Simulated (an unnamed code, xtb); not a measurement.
Species: CH$_{3}$Cl$_{2}$Si, charge 0, multiplicity 2. It need not be the lowest isomer of its formula. SMILES: C[Si](Cl)Cl

Atoms: C1, Si2, Cl3, Cl4, H5, H6, H7. Bonds: C1-Si2, C1-H5, C1-H6, C1-H7, Si2-Cl3, Si2-Cl4.

Optimised bond lengths (Å) and angles (degrees) at several levels: GFN-FF with xtb; GFN1-xTB with xtb; GFN2-xTB with xtb; B3LYP-D3(BJ)/def2-TZVP with the unnamed code.

```tsv
coordinate	GFN-FF	GFN1-xTB	GFN2-xTB	B3LYP-D3(BJ)/def2-TZVP
C1-Si2	1.856	1.943	1.904	1.873
C1-H5	1.086	1.092	1.085	1.090
C1-H6	1.086	1.096	1.089	1.092
Si2-Cl3	2.083	2.040	2.040	2.073
Si2-C1-H5	110.2	112.4	111.3	110.1
Si2-C1-H6	109.5	110.2	109.9	109.1
H5-C1-H6	108.9	107.2	108.0	109.1
H5-C1-H7	109.1	107.2	108.1	109.3
C1-Si2-Cl3	92.2	107.3	109.7	108.9
```
